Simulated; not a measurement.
Lr3+, configuration [Rn] 5f14 (the NIST ground configuration). Calculated with a radial shooting solver on a logarithmic mesh with Libxc functionals: scalar-relativistic Kohn-Sham, PBE, spin-polarised, spherical densities, finite nucleus; Fermi nuclear charge, rms radius 5.95 fm (estimated from 0.836 A^(1/3) + 0.57 fm).

Radial electron density D(r) = 4 pi r^2 rho(r):

r (bohr)  D(r) (e/bohr)
0.001012          41.64
0.00135           56.91
0.001815          76.40
0.002421          98.38
0.003255          121.9
0.004342          141.9
0.005837          154.0
0.007785          153.6
0.01038           142.9
0.01396           133.6
0.01862           144.3
0.02503           179.7
0.03339           208.5
0.04453           196.4
0.05987           167.1
0.07986           184.4
0.1074            204.9
0.1432            157.0
0.191             137.9
0.2568            154.5
0.3425            98.26
0.4605            57.59
0.6142            56.56
0.8257            38.86
1.101             22.41
1.469             11.58
1.975             3.799
2.634            0.6761
3.541           0.04920
4.723          0.001316

D(r) has 5 maxima, at r = 0.00669, 0.0356, 0.102, 0.243, 0.558 bohr, and minima at 0.0143, 0.0633, 0.176, 0.487 bohr, inside which lie 1.80, 10.70, 30.33, 63.21 electrons.

Cost: the calculation behind this took 0.38 s of wall time on one thread (processor not recorded).
